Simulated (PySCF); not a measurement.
Ligand exchange on a metal centre used in film growth or etching (Zr N(CH3)2-Br). Isolated molecules, 0 K electronic values unless said otherwise. One relaxed conformer stands for each flexible species; it need not be the lowest.

Method: B3LYP-D3(BJ)/def2-TZVP // PBE-D3(BJ)/def2-SVP (PySCF). B3LYP has the VWN-RPA correlation part, as in Gaussian. 

| species | charge on the central atom (Mulliken) (e) | LUMO (eV) | HOMO (eV) | coordination number | mean distance from the central atom to its bonded neighbours (Å) |
|---|---|---|---|---|---|
| 1 of 4 N(CH3)2 replaced by Br ([Zr(N(CH3)2)3(Br)]) | 1.26 | -0.58 | -6.29 | 7 | 2.495 |
| 3 of 4 N(CH3)2 replaced by Br ([Zr(N(CH3)2)(Br)3]) | 1.26 | -2.48 | -7.18 | 5 | 2.484 |
| 4 of 4 N(CH3)2 replaced by Br ([Zr(Br)4]) | 1.25 | -3.10 | -8.63 | 4 | 2.482 |
